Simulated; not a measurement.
C$_{3}$H$_{10}$MoN$_{2}$O$_{2}$ (`C[N]=[Mo]([OH])(=[N]C)[O]C`), 18 atoms. The species carries charge 0 and has multiplicity 1. Correlated methods include outer-core shells of Mo, which these sets cover unevenly. Mo: def2 effective core potential. Hardware: A = 4 threads of an AMD EPYC 7R13 on a shared host; B = 4 threads of an AMD EPYC 7R13 on a shared host and a share of an NVIDIA H100 80 GB. Correlated methods freeze the cores. Open-shell runs search over several starts.

(1) Give the basis size and wall time and peak host memory of each of these runs. UKS r2SCAN-D4/def2-TZVPP energy of the cation [B]; RKS r2SCAN0-D4/def2-TZVPP energy [B]; RKS PBE0-D4/def2-QZVPP energy [B]; UHF-CCSD(T)/def2-TZVPP energy of the cation [B]; RKS ωB97M-V/def2-TZVPP energy and forces [B]; RKS PBE0-D4/def2-SVP energy [A]; UKS PBE0-D4/def2-TZVPP energy of the cation [B]; RKS r2SCAN-D4/def2-TZVPP energy and forces [B]; UKS ωB97M-V/def2-TZVPP energy of the cation [B]; RHF-MP2/def2-QZVPP energy [B]; RKS ωB97M-V/def2-QZVPP energy [B]; RHF-CCSD(T)/def2-SVP energy [B]. (An estimate is asked.)

Results:

(1) Computed: Other jobs shared the machine, so times are rough.

| level | job | functions | wall time | peak host memory (GiB) |
| --- | --- | --- | --- | --- |
| RKS PBE0-D4/def2-SVP | energy [A] | 179 | 3.2 s | 0.79 |
| RKS r2SCAN-D4/def2-TZVPP | energy and forces [B] | 413 | 4.4 s | 0.93 |
| RHF-CCSD(T)/def2-SVP | energy [B] | 179 | 5.5 s | 0.94 |
| RKS r2SCAN0-D4/def2-TZVPP | energy [B] | 413 | 5.5 s | 0.93 |
| RHF-MP2/def2-QZVPP | energy [B] | 780 | 6.5 s | 1.4 |
| RKS PBE0-D4/def2-QZVPP | energy [B] | 780 | 7 s | 1.3 |
| RKS ωB97M-V/def2-TZVPP | energy and forces [B] | 413 | 7.5 s | 1.1 |
| RKS ωB97M-V/def2-QZVPP | energy [B] | 780 | 8.5 s | 1.4 |
| UKS PBE0-D4/def2-TZVPP | energy of the cation [B] | 413 | 9 s | 1 |
| UKS r2SCAN-D4/def2-TZVPP | energy of the cation [B] | 413 | 12 s | 1.1 |
| UKS ωB97M-V/def2-TZVPP | energy of the cation [B] | 413 | 19 s | 1.4 |
| UHF-CCSD(T)/def2-TZVPP | energy of the cation [B] | 413 | 5.1 min | 4 |
